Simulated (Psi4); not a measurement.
C3F5, charge +1, singlet, geometry from GFN2-xTB (a state made from the parent by changing its charge). Base run: BLYP/STO-3G (Psi4 1.11).

Geometry (Å):
```xyz
8

F      2.2385     1.1381    -0.6590
C      1.5223     0.6294     0.2018
C      0.5220     0.0690     0.7294
F      0.1736    -0.3443     1.8937
C     -0.7995    -0.2777    -0.3436
F     -1.7840     0.3737     0.1753
F     -0.5293     0.1097    -1.5475
F     -0.9286    -1.5576    -0.2543
```
Charge +1, spin multiplicity 1.
All else is at Psi4's defaults (density fitting).

Each row names what was changed in the base input (with any setting that the change needs).

```tsv
change	E (Eh)	core-seconds (rough)
base	-604.29797	8
functional = pbe	[?]	6
functional = bp86	[?]	7
functional = m11	-603.45546	10
functional = mn15	[?]	9
functional = pbe0-dh	-603.82918	7
functional = m06-l	-604.46589	9
functional = wb97m-v	-604.52050	100
functional = wb97x-v	-604.35141	90
functional = hf (with energy('scf'))	-601.99950	3
functional = r2scan	-604.32504	10
functional = tpssh	-604.57256	10
functional = b2plyp	[?]	6
```

Q: Some entries are withheld; supply them.

A: 
- functional = pbe, E (Eh): -603.89763
- functional = bp86, E (Eh): -604.47297
- functional = mn15, E (Eh): -601.67160
- functional = b2plyp, E (Eh): -603.76823

Absolute energies of different levels of theory aren't comparable as measures of quality.
